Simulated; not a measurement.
All-electron atom: Th XXV in [Kr] 4d10 4f14 5s2 5p4 (the NIST ground configuration). Method: scalar-relativistic Kohn-Sham, PBEsol, spin-polarised, spherical densities, finite nucleus; open shells are filled with parallel spins first (spin-orbit coupling, left out, can overturn this in heavy ions); Fermi nuclear charge, rms radius 5.7848 fm; computed with a radial shooting solver on a logarithmic mesh with Libxc functionals.

Normalised radial functions P(r) = r R(r), r in bohr:

| r | 4f down | 5s up | 5s down |
|---|---|---|---|
| 0.001598 | 0.0000 | 0.1965 | 0.1972 |
| 0.002365 | 0.0000 | 0.2414 | 0.2422 |
| 0.0035 | 0.0000 | 0.2821 | 0.2830 |
| 0.005221 | 0.0000 | 0.3031 | 0.3041 |
| 0.007726 | 0.0001 | 0.2774 | 0.2783 |
| 0.01143 | 0.0005 | 0.1719 | 0.1724 |
| 0.01706 | 0.0023 | -0.0396 | -0.0397 |
| 0.02525 | 0.0088 | -0.3053 | -0.3063 |
| 0.03736 | 0.0318 | -0.4574 | -0.4588 |
| 0.05574 | 0.1069 | -0.2278 | -0.2285 |
| 0.08249 | 0.3040 | 0.3678 | 0.3691 |
| 0.1221 | 0.7145 | 0.6199 | 0.6218 |
| 0.1821 | 1.3174 | -0.2049 | -0.2060 |
| 0.2695 | 1.7309 | -0.9161 | -0.9186 |
| 0.3989 | 1.5225 | 0.1685 | 0.1717 |
| 0.595 | 0.7957 | 1.4948 | 1.4969 |
| 0.8806 | 0.2081 | 0.9859 | 0.9824 |
| 1.303 | 0.0191 | 0.1701 | 0.1707 |
| 1.944 | 0.0003 | 0.0050 | 0.0051 |

4f down: eigenvalue -887.95 eV, 0 radial nodes, <r> = 0.360 bohr, 90 % of the charge inside 0.555 bohr. 5s up: eigenvalue -803.68 eV, 4 radial nodes at r = 0.0160, 0.0657, 0.170, 0.384 bohr, <r> = 0.655 bohr, 90 % of the charge inside 0.915 bohr. 5s down: eigenvalue -799.50 eV, 4 radial nodes at r = 0.0160, 0.0657, 0.170, 0.384 bohr, <r> = 0.655 bohr, 90 % of the charge inside 0.914 bohr.

The run behind this took 0.24 s (wall time) on one thread (processor not recorded).
